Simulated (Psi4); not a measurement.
lead atom (Pb), triplet (core potentials on Pb).

The Psi4 input:
```
memory 2 GB

molecule {
0 3
Pb    0.00000000    0.00000000    0.00000000
}

set {
  basis def2-tzvp
  reference uks
}

energy('b97m-v')
print_variables()
```

Question: What does this run give for the <S^2>, total energy, number of basis functions, dipole moment?

Answer: 
```
Property                         Result
-------------------------  ------------
<S^2>                             2.002
total energy               -192.8259 Eh
number of basis functions            50
dipole moment                    0.00 D
```

These values belong to the state on which the SCF converged, which isn't shown to be the lowest.
